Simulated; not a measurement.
Species: BH$_{2}$SeCl, charge 0, singlet. BH2SeCl (SMILES ClB[SeH]).
B3LYP-D3(BJ)/def2-TZVP minimum from the program:
```
B
H 1 1.1840
Cl 1 1.7492 2 119.29
Se 1 1.9221 2 116.76 3 -180.00
H 4 1.4728 1 96.75 2 -180.00
```
Charge 0, spin multiplicity 1.

Total energies in hartree. UHF or UKS for unpaired electrons; spin-orbit terms are left out. Cores are frozen in correlated methods (noble-gas shells, and filled d and f shells in the p block). No relativity. Where a partner has so few electrons that a lower coupled-cluster level is exact, that level stands in.

| species | HF/def2-TZVPP | CCSD(T)/def2-TZVPP | HF/def2-QZVPP | CCSD(T)/def2-QZVPP | CCSDT(Q)/def2-TZVPP |
|---|---|---|---|---|---|
| 1: BH2SeCl (SMILES ClB[SeH]) | -2885.27163 | -2885.77972 | -2885.33257 | -2885.87909 | -2885.78202 |
| 2: B (doublet) | -24.53233 | -24.59791 | -24.53309 | -24.60074 | -24.59834 |
| 3: Cl (doublet) | -459.47685 | -459.66464 | -459.48954 | -459.69535 | -459.66548 |
| 4: H (doublet) | -0.49981 | -0.49981 | -0.49998 | -0.49998 | -0.49981 |
| 5: Se (triplet) | -2399.82719 | -2399.94997 | -2399.87465 | -2400.00689 | -2399.95067 |

Q: Work out the atomisation energy (electronic, to ground-state atoms) in kcal/mol: take Hartree-Fock from def2-QZVPP, extrapolate the CCSD(T) correlation energy as X^-3 (X = 3, 4), and add CCSDT(Q) - CCSD(T) in def2-TZVPP. 1 hartree = 627.51 kcal/mol.

A: 
Species 1: correlation (64·(-0.54652) - 27·(-0.50809))/37 = -0.57456; step -0.00230; E1 = -2885.33257 + (-0.57456) + (-0.00230) = -2885.90943
Species 2: correlation (64·(-0.06765) - 27·(-0.06558))/37 = -0.06916; step -0.00043; E2 = -24.53309 + (-0.06916) + (-0.00043) = -24.60268
Species 3: correlation (64·(-0.20581) - 27·(-0.18779))/37 = -0.21896; step -0.00084; E3 = -459.48954 + (-0.21896) + (-0.00084) = -459.70934
Species 4: correlation (64·(0.00000) - 27·(0.00000))/37 = 0.00000; step +0.00000; E4 = -0.49998 + (0.00000) + (+0.00000) = -0.49998
Species 5: correlation (64·(-0.13224) - 27·(-0.12278))/37 = -0.13914; step -0.00070; E5 = -2399.87465 + (-0.13914) + (-0.00070) = -2400.01449
-1·E1 +1·E2 +1·E3 +2·E4 +1·E5 = 0.58296 hartree = 365.8 kcal/mol.
